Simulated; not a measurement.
Cost and result up the ladder for Ge₂C₄ (6 atoms). Charge 0, multiplicity 1. Geometry: r2SCAN-D4/def2-SVP.

```xyz
6

Ge    0.486   -0.273   -1.341
Ge   -0.014    2.175   -0.846
C    -0.053   -1.198    0.644
C    -0.415    1.211    0.746
C     0.379   -1.910   -0.350
C    -0.383   -0.005    1.148
```

The program on 4 threads of Arm Neoverse V2 on a shared host. Times are rough, and most runs start from the orbitals of an earlier one. No level here is sound enough to serve as a yardstick. Binding counts from free atoms at the same level (Ge triplet, C triplet; other spins of the atoms weren't run), without zero-point energy or a counterpoise term.

B3LYP takes the VWN-RPA correlation. Correlated methods freeze 22 core orbitals; core or outer-core shells of Ge are correlated, in sets that lack core-valence functions. Another isomer (singlet) lies 0.47 eV lower at PBE0-D4/def2-TZVP; other spin states weren't run for this one.

Correlated methods converge slowly with the basis.

| level | functions | binding energy per atom (eV) | remarks |
| --- | --- | --- | --- |
| r2SCAN-D4/def2-TZVP | 220 | 4.61 | restricted SCF unstable in HF |
| CCSD(T)/def2-TZVPP | 220 | 4.36 | restricted SCF unstable |
| PBE0-D4/def2-TZVP | 220 | 4.61 | restricted SCF unstable in HF |
| PBE-D4/def2-TZVP (with forces) | 220 | 4.89 | restricted SCF unstable in HF |
| r2SCAN0-D4/def2-TZVP | 220 | 4.38 | restricted SCF unstable in HF |
| B3LYP-D4/def2-TZVP | 220 | 4.50 | restricted SCF unstable in HF |

**Question.** Estimate how long each takes.

**Answer.** PBE-D4/def2-TZVP (with forces) 3.1 s; B3LYP-D4/def2-TZVP 4.6 s; PBE0-D4/def2-TZVP 6 s; r2SCAN-D4/def2-TZVP 6 s; r2SCAN0-D4/def2-TZVP 8 s; CCSD(T)/def2-TZVPP 3.4 min. On shared hardware such times vary by a factor of up to 3.
